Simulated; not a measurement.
Reactions of C3H10Sn (`C[CH](C)[SnH3]`).

Computed with an electronic-structure code on PBE0-D4/def2-TZVP structures; ΔE is electronic, products minus reactants. CCSD(T)/CBS is the MP2 limit (def2-TZVPP, def2-QZVPP) plus CCSD(T) − MP2 in def2-TZVPP, frozen cores. This one scheme is used for every species, atoms too. Functionals use def2-TZVPP. Open shells (•) are unrestricted, without spin–orbit coupling. Spin–orbit coupling would lower the free atoms: a little for C; strongly for Sn. def2 core potentials past Kr. Bonds to Ga, Se, Sn are less sure, by a few kJ/mol each and by 10 to 20 or more in all where they break to atoms, as the def2 sets lack core-valence functions. Scalar relativity is left out up to krypton. One conformer a species, not always the lowest.

| reaction | PBE0-D4 (kJ/mol) | PBE-D4 (kJ/mol) | r2SCAN-D4 (kJ/mol) |
| --- | --- | --- | --- |
| `C[CH](C)[SnH3]` → `[SnH4]` + propene | 117 | 109 | 108 |
| `C[CH](C)[SnH3]` + H₂O → `C[CH](O)[SnH3]` + CH₄ | 41 | 36 | 36 |
| `C[CH](C)[SnH3]` + `C[SeH]` → `C[Se][SnH3]` + propane | -107 | -103 | -107 |
| `C[CH](C)[SnH3]` + NH₃ → `CC(C)N` + `[SnH4]` | 30 | 33 | 30 |
| `C[CH](C)[SnH3]` + `[NH2][Ga]([Cl])[Cl]` → `CC(C)[NH][Ga]([Cl])[Cl]` + `[SnH4]` | 25 | 25 | 25 |
| `C[CH](C)[SnH3]` + `B[SiH](Cl)BN` → `B[SiH](Cl)[SnH3]` + `CC(C)BN` | -66 | -74 | -68 |
| `C[CH](C)[SnH3]` + `N[SiH](O)S` → `N[SiH](O)[SnH3]` + `CC(C)S` | 62 | 58 | 66 |
| `C[CH](C)[SnH3]` → 3 C• + 10 H• + Sn• | 4800 | 4835 | 4797 |
| `C[CH](C)[SnH3]` + `CSC` → `CS[CH2][SnH3]` + propane | -10 | -8 | -10 |
| `C[CH](C)[SnH3]` → `C[CH2][SnH3]` + `[CH2]` (triplet) | 429 | 438 | 409 |

Give the CCSD(T)/CBS values in the same order. (Best estimate.)

The program gave: 114, 49, -103, 41, 34, -53, 70, 4816, -9, 435 kJ/mol.

Largest T1 diagnostic: 0.013, for `[SnH4]`.

Wall-clock times of runs on species here (3 to 15 atoms): PBE-D4/def2-TZVPP single point (23 runs), 0.25 to 8 s each on 2 to 4 threads, plus one NVIDIA H100 GPU for one of the runs; PBE0-D4/def2-TZVP vibrational analysis (20 runs), 0.8 s to 5.3 min each on 2 to 4 threads, plus one NVIDIA H100 GPU for one of the runs. They ran on various AMD EPYC, Arm Neoverse and Intel Xeon processors (where recorded). Some hosts and some GPUs were shared, and the program was a development build.
